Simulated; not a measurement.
Nudged elastic band run: BF3H2

Input:

```yaml
crystal:
  periodic: [false, false, false]
  atoms:
    - { symbol: B, position_ang: [-0.010182, 0.28311, -0.01146] }
    - { symbol: H, position_ang: [-0.025448, 0.698905, 1.120042] }
    - { symbol: F, position_ang: [1.128417, 0.165804, -0.663261] }
    - { symbol: F, position_ang: [-1.131626, 0.133523, -0.68451] }
    - { symbol: F, position_ang: [0.015864, -1.867557, 0.776723] }
    - { symbol: H, position_ang: [0.128875, -1.816385, 1.692866] }
basis:
  gaussian: { orbitals: def2-SVP }
hamiltonian:
  xc: pbe0
  dispersion: d4
neb:
  order_check: false
  images: 5
  f_tol: 0.05
  max_iterations: 60
  final_atoms:
    - { symbol: B, position_ang: [0.00411735, -0.504908, -0.53011363] }
    - { symbol: H, position_ang: [0.03542356, 0.19087801, 2.17950309] }
    - { symbol: F, position_ang: [1.12972817, 0.14566945, -0.69600734] }
    - { symbol: F, position_ang: [-1.13928497, 0.12439863, -0.6501785] }
    - { symbol: F, position_ang: [0.02150786, -1.7892575, -0.26823702] }
    - { symbol: H, position_ang: [0.05440804, -0.56938059, 2.1954334] }
  initial_path:
    images:
      - { positions_ang: [[-0.010182, 0.28311, -0.01146], [-0.025448, 0.698905, 1.120042], [1.128417, 0.165804, -0.663261], [-1.131626, 0.133523, -0.68451], [0.015864, -1.867557, 0.776723], [0.128875, -1.816385, 1.692866]] }
      - { positions_ang: [[-0.00665566, 0.19083148, -0.00535453], [-0.01477639, 0.45939259, 1.26223671], [1.13255498, 0.11455975, -0.66141215], [-1.13619245, 0.09657645, -0.67246511], [0.03154545, -1.75780429, 0.68164694], [0.09942408, -1.50615598, 1.62574815]] }
      - { positions_ang: [[-0.00312933, 0.09855296, 0.00075094], [-0.00410478, 0.21988017, 1.40443142], [1.13669296, 0.06331551, -0.6595633], [-1.1407589, 0.0596299, -0.66042023], [0.04722689, -1.64805157, 0.58657088], [0.06997315, -1.19592696, 1.55863029]] }
      - { positions_ang: [[0.00039701, 0.00627444, 0.00685641], [0.00656682, -0.01963224, 1.54662613], [1.14083095, 0.01207126, -0.65771445], [-1.14532535, 0.02268335, -0.64837534], [0.06290834, -1.53829886, 0.49149482], [0.04052223, -0.88569795, 1.49151244]] }
      - { positions_ang: [[0.00163712, -0.16411971, -0.1721336], [0.01618574, 0.05053784, 1.75758512], [1.13713002, 0.05660399, -0.67047875], [-1.14331189, 0.05658844, -0.64897639], [0.04910818, -1.62195174, 0.23825087], [0.04515083, -0.78025883, 1.72615276]] }
      - { positions_ang: [[0.00287723, -0.33451385, -0.35112362], [0.02580465, 0.12070793, 1.9685441], [1.13342909, 0.10113672, -0.68324304], [-1.14129843, 0.09049354, -0.64957745], [0.03530802, -1.70560462, -0.01499307], [0.04977944, -0.67481971, 1.96079308]] }
      - { positions_ang: [[0.00411735, -0.504908, -0.53011363], [0.03542356, 0.19087801, 2.17950309], [1.12972817, 0.14566945, -0.69600734], [-1.13928497, 0.12439863, -0.6501785], [0.02150786, -1.7892575, -0.26823702], [0.05440804, -0.56938059, 2.1954334]] }
```

Run as:

```bash
$ dft run input.yaml --threads 1 --pin off --max-ram 2048MiB --backend cpu --events-out ev --progress --plain --runs-dir out
```

Output, in part (warnings, iteration lines, the closing report on the highest movable image, with atoms numbered from 0):

```
NEB end point (image 0): max|allowed force component| = 8.426e-3 eV/Å (the criterion of neb.relax_end_points is 1.000e-2)
NEB end point (image 6): max|allowed force component| = 2.990e-2 eV/Å (the criterion of neb.relax_end_points is 1.000e-2)
NEB iter   1: max|band force component| = 6.996e0 eV/Å  barrier→ = 2.0556 eV  barrier← = 3.2835 eV  Δτ_max = 0.2000 Å  (165 SCF iters)
NEB iter   2: max|band force component| = 3.742e0 eV/Å  barrier→ = 0.7288 eV  barrier← = 1.9568 eV  Δτ_max = 0.1982 Å  (163 SCF iters)
NEB iter   3: max|band force component| = 5.725e0 eV/Å  barrier→ = 0.5721 eV  barrier← = 1.8001 eV  Δτ_max = 0.1041 Å  (152 SCF iters)
NEB iter   4: max|band force component| = 1.976e0 eV/Å  barrier→ = 0.4657 eV  barrier← = 1.6937 eV  Δτ_max = 0.1554 Å  (142 SCF iters)
NEB iter   5: max|band force component| = 6.053e-1 eV/Å  barrier→ = 0.3981 eV  barrier← = 1.6260 eV  Δτ_max = 0.0373 Å  (138 SCF iters)
NEB iter   6: max|band force component| = 9.617e-1 eV/Å  barrier→ = 0.3798 eV  barrier← = 1.6078 eV  CI = image 2  Δτ_max = 0.1839 Å  (141 SCF iters)
NEB iter   7: max|band force component| = 1.715e0 eV/Å  barrier→ = 0.6775 eV  barrier← = 1.9055 eV  CI = image 2  Δτ_max = 0.0441 Å  (149 SCF iters)
NEB iter   8: max|band force component| = 4.910e-1 eV/Å  barrier→ = 0.6816 eV  barrier← = 1.9095 eV  CI = image 2  Δτ_max = 0.0225 Å  (140 SCF iters)
NEB iter   9: max|band force component| = 1.056e-1 eV/Å  barrier→ = 0.6778 eV  barrier← = 1.9057 eV  CI = image 2  Δτ_max = 0.0049 Å  (144 SCF iters)
NEB iter  10: max|band force component| = 7.111e-2 eV/Å  barrier→ = 0.6775 eV  barrier← = 1.9054 eV  CI = image 2  Δτ_max = 0.0867 Å  (106 SCF iters)
NEB iter  11: max|band force component| = 1.644e0 eV/Å  barrier→ = 0.6774 eV  barrier← = 1.9053 eV  CI = image 2  Δτ_max = 0.0442 Å  (123 SCF iters)
NEB iter  12: max|band force component| = 4.980e-1 eV/Å  barrier→ = 0.6774 eV  barrier← = 1.9053 eV  CI = image 2  Δτ_max = 0.0870 Å  (112 SCF iters)
NEB iter  13: max|band force component| = 1.469e0 eV/Å  barrier→ = 0.6774 eV  barrier← = 1.9053 eV  CI = image 2  Δτ_max = 0.0400 Å  (107 SCF iters)
NEB iter  14: max|band force component| = 5.919e-1 eV/Å  barrier→ = 0.6774 eV  barrier← = 1.9053 eV  CI = image 2  Δτ_max = 0.0489 Å  (111 SCF iters)
NEB iter  15: max|band force component| = 1.723e-1 eV/Å  barrier→ = 0.6774 eV  barrier← = 1.9053 eV  CI = image 2  Δτ_max = 0.0097 Å  (111 SCF iters)
NEB iter  16: max|band force component| = 1.919e-1 eV/Å  barrier→ = 0.6774 eV  barrier← = 1.9053 eV  CI = image 2  Δτ_max = 0.0046 Å  (103 SCF iters)
NEB iter  17: max|band force component| = 2.542e-2 eV/Å  barrier→ = 0.6774 eV  barrier← = 1.9053 eV  CI = image 2  Δτ_max = 0.0000 Å  (211 SCF iters)
Total energy: -8846.17105871 eV, -325.0907902575 hartree
Atom 0 at     0.011021    -0.180257     0.058432 Å, force    -0.000011    -0.000020    -0.000087 eV/Å
Atom 1 at     0.013895     0.193237     1.346656 Å, force     0.000004    -0.000026    -0.000012 eV/Å
Atom 2 at     1.149580     0.113321    -0.549150 Å, force    -0.000058    -0.000001     0.000041 eV/Å
Atom 3 at    -1.147184     0.069502    -0.531345 Å, force     0.000060     0.000004     0.000033 eV/Å
Atom 4 at     0.043962    -1.705112     0.555206 Å, force     0.000001     0.000107     0.000079 eV/Å
Atom 5 at     0.034627    -0.893292     1.350600 Å, force     0.000004    -0.000065    -0.000053 eV/Å
Dipole moment:     0.003562    -0.010565     0.434290 e Å
```

It converged. A vibrational analysis at the climbing image gives one clearly imaginary mode, 1168i cm⁻¹: a first-order saddle point. The orbitals stay closed-shell, which can raise the energy where a bond breaks towards radicals; this wasn't checked here.

Final band (atoms are numbered from 1 in the order of the input):

| image | path coordinate (Å) | energy (eV) | B1–H2 (Å) | F5–H6 (Å) | B1–F5 (Å) |
| --- | --- | --- | --- | --- | --- |
| 0 | 0.00 | 0.00 | 1.21 | 0.92 | 2.29 |
| 1 | 0.65 | 0.09 | 1.22 | 0.93 | 2.08 |
| 2 | 1.30 | 0.68 | 1.34 | 1.14 | 1.60 |
| 3 | 1.75 | -0.35 | 1.60 | 1.58 | 1.39 |
| 4 | 2.19 | -1.05 | 2.00 | 2.03 | 1.32 |
| 5 | 2.64 | -1.21 | 2.39 | 2.46 | 1.31 |
| 6 | 3.09 | -1.23 | 2.80 | 2.75 | 1.31 |

The run took 2.5 min on 1 thread of Arm Neoverse V1, with other jobs on the host, peak memory 0.12 GiB.
